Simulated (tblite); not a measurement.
Q: Give a GFN2-xTB geometry of `OC(=O)[C@@](C)(CC#N)[S-]`. (Charge -1.)

A: 
```xyz
15
C5H6NO2S angstrom
C     -0.1413    1.5438   -0.5865
C      0.1427    0.3634    0.3251
S      0.9354    0.8461    1.8882
C     -1.1107   -0.4882    0.5972
C     -1.6763   -1.0179   -0.6044
N     -2.1284   -1.4268   -1.5773
C      1.3583   -0.4012   -0.0351
O      2.3012   -0.0038   -0.7017
O      1.3531   -1.6986    0.4235
H      0.8011    2.0280   -0.8317
H     -0.6212    1.2112   -1.5092
H     -0.7865    2.2609   -0.0798
H     -1.8509    0.1385    1.1051
H     -0.8316   -1.3111    1.2598
H      2.2506   -2.0364    0.3046
```

Any rigid rotation of these coordinates is as good. Atoms count from 1 in this order. The 2 C–O bonds span 1.221 Å (C7=O8, drawn double) to 1.376 Å (C7–O9, drawn single), a spread of 0.155 Å. Of the pairs four or more bonds apart, O9···H14 is among the closest relative to their van der Waals radii: 2.37 Å, 87 % of the sum of Bondi's values. The 4 C–C bonds span 1.430 Å (C4–C5, drawn single) to 1.540 Å (C2–C4, drawn single), a spread of 0.110 Å. C7 (carboxylic acid carbon) is planar (angles 126.8°, 119.4° and 113.8°, sum 360.0°, 0.01 Å off the plane of its three neighbours).

Bonds between heavy atoms (Å): C1–C2 1.518, C2–S3 1.818, C2–C4 1.540, C4–C5 1.430, C5≡N6 1.148, C2–C7 1.481, C7=O8 1.221, C7–O9 1.376.

Structure optimised with GFN2-xTB, isolated species.

Point group: C1 (no symmetry element, even within 0.4 Å). Its GFN2-xTB frequencies are all real (lowest 51 cm⁻¹). Torsions: C1–C2–C4–C5 59°, C1–C2–C7–O8 21°, C2–C7–O9–H -168°. 3 starts were optimised and ended at 0.00, 0.01 and 5.30 kcal/mol (GFN2-xTB); the lowest of these is shown.

One conformer stands for the species.

These are computed values.

Wall-clock times with 15 atoms in the input: GFN2-xTB harmonic vibrations run, 0.53 s; GFN2-xTB geometry optimisation, 0.76 s. They ran on one thread of Arm Neoverse V1. This isn't a like-for-like benchmark. The hosts were shared, so the times are rough.
